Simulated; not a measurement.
Values are calculated unless marked as measured or tabulated.
Species: the mendelevium ion Md2+. Configuration: [Rn] 5f13.

Code: a radial shooting solver on a logarithmic mesh with Libxc functionals. Model: scalar-relativistic Kohn-Sham, r2SCAN, spin-polarised, spherical densities, finite nucleus; open shells are filled with parallel spins first (spin-orbit coupling, left out, can overturn this in heavy ions); meta-GGA in the generalised Kohn-Sham scheme; Fermi nuclear charge, rms radius 5.89 fm (estimated from 0.836 A^(1/3) + 0.57 fm).

Energy parts (eV):
total: -969052.19
kinetic: 1190743.72
electron-nucleus: -2499162.40
Hartree: 354624.46
exchange-correlation: -15257.97

Orbitals (lengths in bohr, moments of r in powers of bohr; r(90%) holds 90 % of the orbital's charge):
orbital  occ.  eigenvalue (eV)  r(90%)
1s down     1        -146378.9  0.0221
1s up       1        -146378.9  0.0221
2s up       1        -28453.33  0.0777
2s down     1        -28453.33  0.0777
2p up       3        -22761.79  0.0779
2p down     3        -22761.79  0.0779
3s up       1        -7417.681   0.188
3s down     1        -7417.465   0.188
3p up       3        -5866.465   0.202
3p down     3        -5866.233   0.202
3d up       5        -4707.555   0.190
3d down     5        -4707.376   0.190
4s up       1        -2006.189   0.392
4s down     1        -2006.092   0.392
4p up       3        -1500.243   0.432
4p down     3        -1500.188   0.432
4d up       5        -1056.338   0.457
4d down     5        -1056.264   0.457
4f up       7        -611.0444   0.459
4f down     7        -610.8707   0.459
5s up       1        -473.9796   0.786
5s down     1        -473.4252   0.785
5p up       3        -312.4582   0.899
5p down     3        -311.6967   0.898
5d up       5        -159.5776    1.06
5d down     5        -158.6914    1.06
6s up       1         -78.3184    1.76
6s down     1         -77.6740    1.76
6p up       3         -41.1634    2.27
6p down     3         -40.7750    2.28
5f up       7         -20.6858    1.72
5f down     6         -19.8927    1.74

The highest occupied level is 5f down at -19.893 eV. Summed over all electrons, <r^2> = 51.65 bohr^2, which gives a Langevin (diamagnetic) susceptibility term of -40.9 x 10^-6 cm^3/mol.

Timing: the run behind this took 0.42 s of wall time on one thread (processor not recorded).
